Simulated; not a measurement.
The gradient vanishes at this geometry of [NbH4]−.

```xyz
5

Nb     0.0000     0.0000     0.0000
H     -0.0165    -0.0007     1.8444
H      1.7443     0.0271    -0.5992
H     -0.8871     1.4927    -0.6225
H     -0.8406    -1.5191    -0.6228
```
Charge -1, spin multiplicity 3.

Question: Is this stationary point a minimum or a saddle point for CAM-B3LYP/def2-TZVPD with def2 ECPs, unrestricted? Give the evidence from the Hessian.

Answer: Minimum. Vibrational wavenumbers (cm⁻¹): 473, 473, 517, 517, 517, 1520, 1520, 1520, 1633. No other multiplicity that converged ends lower. At this point <S²> = 2.01. Spin–orbit coupling is left out, which matters for heavy atoms.
